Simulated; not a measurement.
Reactions of CH4GeO2, SMILES `C[O][Ge][OH]`.

Isolated molecules relaxed with PBE0-D4/def2-TZVP; ΔE leaves out vibrations. CCSD(T)/CBS is the MP2 limit (def2-TZVPP, def2-QZVPP) plus CCSD(T) − MP2 in def2-TZVPP, frozen cores. Elements past krypton have def2 core potentials. For Br, Ge, Sb outer-core shells are correlated without core-valence functions, which leaves a few kJ/mol of doubt a bond. Scalar relativity is left out up to krypton. Each species was taken in one conformer, which may not be the lowest.

(1) Order these by ΔE at CCSD(T)/CBS, lowest first. (Best estimate.)
A. `C[O][Ge][OH]` + `[F][SbH][SiH3]` → `[OH][Ge][F]` + `C[O][SbH][SiH3]`
B. `C[O][Ge][OH]` + `CS[SiH2][AlH][NH2]` → `C[O][Ge][S]C` + `[NH2][AlH][SiH2]O`
C. `C[O][Ge][OH]` + `COB(F)Br` → `[OH][Ge][Br]` + `COB(F)OC`
D. `C[O][Ge][OH]` + `C[S][ZnH]` → `C[S][Ge][OH]` + `C[O][ZnH]`
E. `C[O][Ge][OH]` + `C=C(N)Cl` → `C[O][Ge][Cl]` + `C=C(N)O`

Largest T1 diagnostic: 0.017, for `C[O][ZnH]`.

Results:

(1) C (-98.5 kJ/mol), E (-48.0 kJ/mol), B (-16.7 kJ/mol), A (-3.0 kJ/mol), D (+42.3 kJ/mol).

Wall times of runs on species here: PBE0-D4/def2-TZVP vibrational analysis (14 runs), 16 s to 3.6 min each. They ran on 2 to 4 threads of various AMD EPYC, Arm Neoverse and Intel Xeon processors (where recorded). Some shared hosts; development build.
